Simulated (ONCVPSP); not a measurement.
S: ONCV pseudisation with PBE, scalar-relativistic reference atom.

S, optimised norm-conserving Vanderbilt (ONCV), made with ONCVPSP 4.0.1 (PBE, scalar-relativistic). Core [Ne], reference 3s1 3p5. Waves: 3s: rc 1.10 bohr, ncon 4, nbas 7, qcut 6.9 1/bohr, 2 projectors, debl 4 Ha; 3p: rc 1.50 bohr, ncon 3, nbas 6, qcut 6.6 1/bohr, 2 projectors, debl 1.8 Ha; d scattering state at 0.29 Ha: rc 1.45 bohr, ncon 4, nbas 8, qcut 7.2 1/bohr, 1 projector. Local part: polynomial inside 0.95 bohr (lpopt 2, dvloc0 -1 Ha). Core correction: Teter function fitted to the true core (icmod 2), fcfact 0.6.

All-electron outer shells of the reference configuration (PBE, scalar-relativistic, ld1.x):

| shell | level (eV) | outermost node (bohr) | outermost maximum (bohr) |
| --- | --- | --- | --- |
| 2s | -213.15 | 0.13 | 0.39 |
| 2p | -157.93 | – | 0.33 |
| 3s | -17.93 | 0.60 | 1.40 |
| 3p | -7.56 | 0.58 | 1.59 |

(1) Does the generator finish with these settings?

## Answers

(1) No. ONCVPSP 4.0.1 stopped with "optimize: ERROR ps0norm > uunorm, code will stop": the continuity conditions at rc already need more norm inside rc than the all-electron wave has, so norm conservation cannot be met. It happened in the s channel.

Run time: the ONCVPSP run behind this lasted 0.16 s of wall time on one thread (processor not recorded).
